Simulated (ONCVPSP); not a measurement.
**Pseudopotential generation for Bi (Z = 83): ONCV, PBE, scalar-relativistic.**

- Element: Bi
- Generator: ONCVPSP 4.0.1
- Type: optimised norm-conserving Vanderbilt (ONCV)
- Functional: PBE
- Relativity: scalar-relativistic
- Frozen core: [Xe] 4f14 5d10
- Valence charge: 5
- Reference configuration: 6s2 6p3
- Partial waves: 6s: rc 1.55 bohr, ncon 4, nbas 9, qcut 4.9 1/bohr, 2 projectors, debl 0.6 Ha; 6p: rc 2.00 bohr, ncon 4, nbas 8, qcut 4.2 1/bohr, 1 projector; d scattering state at 0.33 Ha: rc 1.55 bohr, ncon 4, nbas 7, qcut 6 1/bohr, local
- Local potential: the d channel
- Core correction: none

All-electron outer shells of the reference configuration (PBE, scalar-relativistic, ld1.x):

```csv
shell,level (eV),outermost node (bohr),outermost maximum (bohr)
5p,-95.86,0.48,0.86
5d,-27.08,0.51,1.03
6s,-14.48,0.98,1.88
6p,-4.57,1.14,2.44
```

**Question.** Does the generator finish with these settings?

**Answer.** No. ONCVPSP 4.0.1 stopped with "optimize: ERROR ps0norm > uunorm, code will stop": the continuity conditions at rc already need more norm inside rc than the all-electron wave has, so norm conservation cannot be met. It happened in the s channel.

Cost: the ONCVPSP run behind this lasted 0.42 s of wall time on one thread (processor not recorded).
